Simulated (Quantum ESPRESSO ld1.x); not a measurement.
Results of a calculation; reference values are marked as such.
Cm, configuration [Rn] 5f6 6d1 7s2 7p1 (not the ground configuration). Code: ld1.x of Quantum ESPRESSO 7.5. Model: scalar-relativistic Kohn-Sham, LDA (Slater exchange, Perdew-Wang correlation), spin-polarised, spherical densities, point nucleus; open shells are filled with parallel spins first. Some entries of the table are withheld. Estimate them.

orbital  occ.  eigenvalue (eV)  <r> (bohr)
1s up       1          -128898     0.01278
1s down     1          -128898     0.01278
2s up       1         -24510.9     0.05366
2s down     1         -24510.8     0.05366
2p up       3         -20027.6     0.05066
2p down     3         -20027.5     0.05066
3s up       1         -6281.72      0.1386
3s down     1         -6280.97      0.1386
3p up       3         -5051.19      0.1439
3p down     3         -5050.41      0.1439
3d up       5         -4058.16      0.1312
3d down     5         -4057.52      0.1312
4s up       1         -1648.19      0.2988
4s down     1         -1647.62      0.2988
4p up       3         -1247.24      0.3240
4p down     3         -1246.71      0.3240
4d up       5         -869.987      0.3353
4d down     5         -869.408      0.3352
4f up       7         -478.774      0.3276
4f down     7         -477.973      0.3275
5s up       1         -383.249      0.6127
5s down     1         -380.786      0.6114
5p up       3         -256.375      0.6923
5p down     3         -253.317      0.6906
5d up       5         -129.974      0.8031
5d down     5         -126.422      0.8012
6s up       1         -63.6055       1.324
6s down     1         -60.2171       1.333
6p up       3         -32.1690       1.632
6p down     3         -29.4923       1.656
5f up       6         -14.7914       1.165
5f down     0         -11.2186       1.189
7s up       1          -6.8933       3.451
7s down     1          -5.8784       3.563
6d up       1              (1)       2.620
6d down     0              (2)       2.772
7p up       1          -2.3607       5.003
7p down     0          -1.7265       5.373

Answer. 
(1) 6d up eigenvalue (eV): -5.5121
(2) 6d down eigenvalue (eV): -4.0454

Time and hardware: the calculation behind this took 2.3 s (wall time) on one thread (processor not recorded).
